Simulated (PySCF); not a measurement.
**NMR problem set**

[PySCF 2.14: PBE0-D3(BJ)/def2-SVP structure; NMR shieldings at PBE0/pcSseg-1/GIAO; averaged over atoms made equivalent by symmetry, fast rotation or ring inversion; non-relativistic; a single conformation; isolated molecule]

References, each an isolated molecule treated in the same way: ¹H (σref 31.27), ¹³C (σref 184.41) vs TMS. Splittings of carbon signals by F and P are missing where no couplings were computed. Where no couplings were computed, multiplicities follow the n + 1 count of equivalent neighbours, and m marks all less simple cases (inequivalent or close neighbours, rings, F or P nearby). Shifts are as computed. Against solution values, carbons near 30 ppm lie about +2 ppm off and those near 130 ppm about +5 ppm. Of 1309 compounds with measured shifts, 239 miss one by over three times the rms of a fit or turn the order of signals round; such compounds aren't used in these exercises. OH and NH positions are gas-phase values without hydrogen bonding to other molecules.

Task: C$_{5}$H$_{12}$OSi$_{2}$. ¹H NMR (400 MHz, computed): δ 6.36 (m, 1H), 6.36 (m, 1H), 6.15 (m, 1H), 5.07 (s, 3H), 2.01 (m, 1H), 1.32 (m, 2H), 1.25 (m, 1H), 1.24 (m, 2H). ¹³C{¹H} NMR (computed): δ 143.1, 142.7, 19.5, 14.7. What is it?

Result: `C=C[Si]1(O[SiH3])CCC1`. The formula gives 2 degrees of unsaturation (1 ring in the answer). 4 carbon signals for 5 carbons: some carbons are equivalent by symmetry or fast rotation. Carbon types of the structure: 1 × CH, 4 × CH2, leaving 3 H on heteroatoms. δC 143.1: alkene CH; as expected for a trigonal carbon in a double bond. δC 142.7: terminal =CH2 carbon; the olefinic region. δC 14.7: sp3 CH2 in a ring; a saturated carbon with 2 carbon neighbours and no heteroatom attached. δH 6.36: hydrogen on an alkene CH; olefinic region.

The shifts were computed for this structure.

Task: C$_{5}$H$_{12}$OSi$_{2}$. ¹H NMR (300 MHz, computed): δ 4.75 (d, 1H), 4.17 (s, 3H), 1.08 (br s, 1H), 1.05 (d, 3H), 0.95 (m, 3H), 0.82 (m, 1H). ¹³C{¹H} NMR (computed): δ 122.4 (C), 110.6 (C), 17.4 (CH), 16.3 (CH3), 15.7 (CH3). Give a structure.

Result: SMILES CC(C)[Si@H](O)C#C[SiH3]. Rings plus π bonds: 2 (no ring in the answer). 5 carbon signals for 5 carbons: no two carbons are equivalent. Carbon types of the structure: 2 × C, 1 × CH, 2 × CH3, leaving 5 H on heteroatoms. δC 122.4, 110.6: alkyne carbon. δC 16.3, 15.7: methyl carbon; aliphatic region, no heteroatom directly attached. δH 1.08: hydrogen on an oxygen bonded to Si; labile proton, position sensitive to the medium. δH 0.82: hydrogen on an sp3 CH bonded to Si; an electropositive neighbour shields it, as in TMS itself.

The data come from this structure; uniqueness wasn't tested.

Task: C$_{5}$H$_{10}$F$_{2}$OSi. ¹H NMR (500 MHz, computed): δ 5.83 (m, 1H), 4.32 (m, 1H), 4.26 (m, 1H), 4.23 (m, 1H), 4.06 (m, 1H), 1.33 (d, 3H), 1.03 (m, 1H), 0.54 (m, 1H). ¹³C{¹H} NMR (computed): δ 108.8 (CH), 79.6 (CH), 64.5 (CH), 27.5 (CH3), 12.8 (CH2). Identify the compound.

Result: SMILES C[C@@H]1C[SiH2][C@H](F)[C@@H](F)O1. Rings plus π bonds: 1 (1 ring in the answer). 5 carbon signals for 5 carbons: no two carbons are equivalent. Carbon types of the structure: 3 × CH, 1 × CH2, 1 × CH3, leaving 2 H on heteroatoms. δC 108.8: sp3 CH bonded to F and O; 2 electronegative neighbours deshield it. δC 79.6: sp3 CH bonded to F and Si; pulled downfield by the heteroatom. δC 64.5: sp3 CH bonded to O; deshielded by the electronegative neighbour. δH 4.26: hydrogen on an sp3 CH bonded to F and Si; its carbon carries F, which withdraws density.

The shifts were computed for this structure.

Task: C$_{5}$H$_{12}$OSi$_{2}$. ¹H NMR (500 MHz, computed): δ 5.02 (d, 2H), 4.79 (d, 2H), 2.43 (t, 1H), 1.39 (m, 1H), 1.05 (d, 6H). ¹³C{¹H} NMR (computed): δ 103.7 (CH), 89.2 (C), 17.1 (CH3), 14.9 (CH). What is it?

Result: SMILES C#C[SiH2]O[SiH2]C(C)C. The formula gives 2 degrees of unsaturation (no ring in the answer). 4 carbon signals for 5 carbons: some carbons are equivalent by symmetry or fast rotation. Carbon types of the structure: 1 × C, 2 × CH, 2 × CH3, leaving 4 H on heteroatoms. δC 103.7: terminal alkyne carbon; the triple bond shields along its axis, which puts it between sp3 and sp2 carbons. δC 89.2: alkyne carbon; the triple bond shields along its axis, which puts it between sp3 and sp2 carbons. δC 17.1: methyl carbon; a saturated carbon with 1 carbon neighbour and no heteroatom attached. δH 2.43: hydrogen on a terminal alkyne carbon; it lies on the axis of the triple bond, in its shielding cone.

This is the structure that produced the data.

Cost: 4 timed runs behind this (PBE0/pcSseg-1 NMR shielding; inputs of 19 to 20 atoms) took 45 to 88 s of wall time each, on one thread of various Arm Neoverse and Intel Xeon processors. The hosts were shared with other jobs.
